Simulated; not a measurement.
Exchange energies: the exact (Fock) value of the Kohn-Sham orbitals and density-functional approximations, as 100 (|E| - |E exact|)/|E exact|, negative where the magnitude is too small. Species: Be3+ 1s1; Be [He] 2s2; Si2+ [Ne] 3s2. All-electron calculation, non-relativistic Kohn-Sham, exchange-only B88, spin-polarised, spherical densities, point nucleus. Program: a radial shooting solver on a logarithmic mesh with Libxc functionals. Every spin shell is full or empty, so the densities are truly spherical. Functionals are evaluated on that one density, not self-consistently.

functional,Be3+,Be,Si2+
exact (hartree),-1.24519,-2.65577,-19.7370
LDA,-14.18,-13.15,-8.32
B88,-0.78,-0.15,+0.09
PBE,-1.99,-0.96,-0.45
RPBE,-0.31,+0.70,+0.18
PW91,-1.70,-0.61,-0.04
OPTX,-0.54,+0.06,+0.03
WC,-3.96,-3.07,-1.61
SOGGA,-6.48,-5.51,-3.61
B86b,-1.05,-0.09,+0.20
G96,-0.34,-0.18,+0.14
EV93,+3.82,+4.91,+1.63
APBE,-0.45,+0.63,+0.75
revTPSS,+0.04,+0.31,-0.32
MS2,+0.07,+0.62,+0.23
TASK,+0.05,-2.05,-3.04

Time and hardware: 3 timed runs behind this took 0.15 to 0.27 s of wall time each, on one thread (processor not recorded).
